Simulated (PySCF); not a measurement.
A small calculation by hand: chemical shift, span and skew from a shielding tensor

C3H5GeNO, SMILES C=[CH][Ge@@H]1[N]=C[O]1. Atoms are numbered in the order given.

```xyz
11

C     -2.4025    -0.5444    -0.2210
C     -1.7131     0.5867    -0.0402
Ge     0.1751     0.5073     0.2945
N      1.3945     0.1584    -1.1001
C      1.4474    -1.0290    -0.6148
O      0.6905    -1.3054     0.4667
H     -1.9105    -1.5226    -0.1906
H     -3.4834    -0.5376    -0.3987
H     -2.2224     1.5569    -0.0612
H      0.6727     1.3796     1.4564
H      2.0635    -1.8555    -1.0062
```

The structure is a stationary point at PBE0-D3(BJ)/def2-SVP. The structure was generated by enumeration; whether it is a known compound was not checked. Other conformers were not sampled.

GIAO shieldings from PBE/pcSseg-1 run with PySCF, non-relativistic, no solvent. The symmetric part of the tensor of C5 has the principal values -96.0, 35.1, 62.9 ppm. The same nucleus in TMS has σ = 182.0 ppm at this level (PySCF, at its B3LYP-D3(BJ)/def2-TZVP geometry).

### Question
Work out the isotropic shielding, the ¹³C shift against TMS, the span and the skew.

### Answer

σ(iso) = (σ11 + σ22 + σ33)/3 = 0.7 ppm. δ = σ(ref) − σ(iso) = 182.0 − (0.7) = 181.3 ppm.
Span Ω = σ33 − σ11 = 158.9 ppm. Skew κ = 3(σ(iso) − σ22)/Ω = -0.65. Tumbling in solution averages the tensor to δ; in a static solid the shielding alone would spread this spin-1/2 line over Ω.
